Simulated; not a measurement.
Reactions of GaGeH5O (`[OH][GaH][GeH3]`).

Gas-phase electronic energies from the program, PBE0-D4/def2-TZVP geometries. CBS: MP2 limit from def2 TZ/QZ plus the TZ coupled-cluster correction, frozen cores. This one scheme is used for every species. Functionals use def2-TZVPP. B3LYP here is the variant with VWN-RPA as its local correlation; programs differ in this. def2 core potentials past Kr. For Ga, Ge, Sb outer-core shells are correlated without core-valence functions, which leaves a few kJ/mol of doubt a bond. Scalar relativity is left out up to krypton. Each species was taken in one conformer, which may not be the lowest. Close contacts that the SMILES don't draw, and that count in the energies: H···Ga 2.02 Å in `CB[CH2][SbH][GaH][OH]`.

```csv
reaction,B3LYP-D4 (eV),PBE-D4 (eV),PBE0-D4 (eV),MP2/CBS(def2) (eV),CCSD(T)/CBS(def2) (eV)
`[OH][GaH][GeH3]` + H–F → `[F][GeH3]` + `[OH][GaH2]`,-0.16,-0.03,-0.04,-0.06,-0.06
`[OH][GaH][GeH3]` + `CN([SiH2]O)[SiH](O)F` → `C[N]([GeH3])[SiH](O)F` + `O[SiH2][GaH][OH]`,0.92,0.85,0.90,0.93,0.92
`[OH][GaH][GeH3]` + NH₃ → `[NH2][GaH][OH]` + GeH₄,0.01,0.10,0.06,-0.09,-0.06
`[OH][GaH][GeH3]` + `C=O` → `O=[CH][GeH3]` + `[OH][GaH2]`,0.66,0.66,0.69,0.70,0.69
`[OH][GaH][GeH3]` + `OB[CH2][AlH2]` → `O[BH][GeH3]` + `[OH][GaH][CH2][AlH2]`,0.74,0.74,0.74,0.63,0.63
`[OH][GaH][GeH3]` + `CB[CH2][SbH2]` → `CB[CH2][SbH][GaH][OH]` + GeH₄,-0.53,-0.64,-0.65,-0.83,-0.68
`[OH][GaH][GeH3]` + `OCBCl` → `ClBC[O][GeH3]` + `[OH][GaH2]`,0.29,0.44,0.40,0.27,0.30
`[OH][GaH][GeH3]` + `N=C=S` → `S=C=[N][GeH3]` + `[OH][GaH2]`,-0.06,0.10,0.00,-0.16,-0.09
`[OH][GaH][GeH3]` + `[CH3][GeH2][F]` → `[CH3][GeH]([F])[GeH3]` + `[OH][GaH2]`,0.11,0.12,0.12,0.13,0.14
`[OH][GaH][GeH3]` + `C=C[Si](Cl)(Cl)Cl` → `C=[CH][GaH][GeH3]` + `O[Si](Cl)(Cl)Cl`,-0.20,-0.13,-0.21,-0.23,-0.25
```

Largest T1 diagnostic: 0.019, for `N=C=S`.

Wall times of runs on species here (2 to 15 atoms): PBE-D4/def2-TZVPP single point (26 runs), 0.2 to 11 s each on 2 to 4 threads, plus one NVIDIA H100 GPU for 3 of the runs; PBE0-D4/def2-TZVP vibrational analysis (19 runs), 1.2 s to 2.8 min each on 2 to 4 threads, plus one NVIDIA H100 GPU for one of the runs. They ran on various AMD EPYC, Arm Neoverse and Intel Xeon processors (where recorded). Some hosts and some GPUs were shared, so the times are rough. The program was a development build.
